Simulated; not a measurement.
The same ligand exchange along the group Mg, Zn, Cd.

Computed with an electronic-structure code on PBE0-D4/def2-TZVP structures; ΔE is electronic, products minus reactants. CCSD(T)/CBS is the MP2 limit (def2-TZVPP, def2-QZVPP) plus CCSD(T) − MP2 in def2-TZVPP, frozen cores. This one scheme is used for every species. Elements past krypton have def2 core potentials. For Cd, Mg outer-core shells are correlated without core-valence functions, which leaves a few kJ/mol of doubt a bond. Scalar relativity is left out up to krypton. One conformer a species, not always the lowest.

Question: Order these by ΔE at CCSD(T)/CBS, lowest first. (Best estimate.)
A. `C[O][Mg][OH]` + H₂S → `[OH][Mg][SH]` + CH₃OH
B. `C[O][Zn][OH]` + H₂S → `[OH][Zn][SH]` + CH₃OH
C. `C[O][Cd][OH]` + H₂S → `[OH][Cd][SH]` + CH₃OH

Answer: C (-99.3 kJ/mol), B (-70.5 kJ/mol), A (-16.1 kJ/mol).

Largest T1 diagnostic: 0.017, for `C[O][Zn][OH]`.

Wall times of runs on species here: PBE0-D4/def2-TZVP vibrational analysis (8 runs), 2.9 to 81 s each. They ran on 2 to 4 threads of various AMD EPYC, Arm Neoverse and Intel Xeon processors (where recorded). Some shared hosts; development build.
